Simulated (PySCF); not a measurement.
Ionisation energy of Ac(2+) by level of theory

Ac(2+) [Rn] 7s1 (2S) → Ac(3+) [Rn] (1S), as a difference of total energies. Computed with PySCF 2.14 in cc-pVDZ-X2C, with scalar relativity by spin-free X2C-1e. Correlated levels: valence: [Xe] 4f14 5d10 frozen. The calculations carry no spin-orbit coupling.

```tsv
method	ionisation energy (eV)
UHF	16.574
MP2 (valence)	17.196
SCS-MP2 (valence)	17.079
CCSD (valence)	17.162
CCSD(T) (valence)	17.199
```

Problem. How much does correlation contribute at CCSD(T) (valence)?

Solution. 17.199 − (16.574) = 0.625 eV, measured against UHF.

Errors of the correlated levels include the incompleteness of this basis and the frozen core.

For comparison: 17.436 ± 0.006 eV (semi-empirical (NIST evaluation); NIST Atomic Spectra Database, ionization energies).
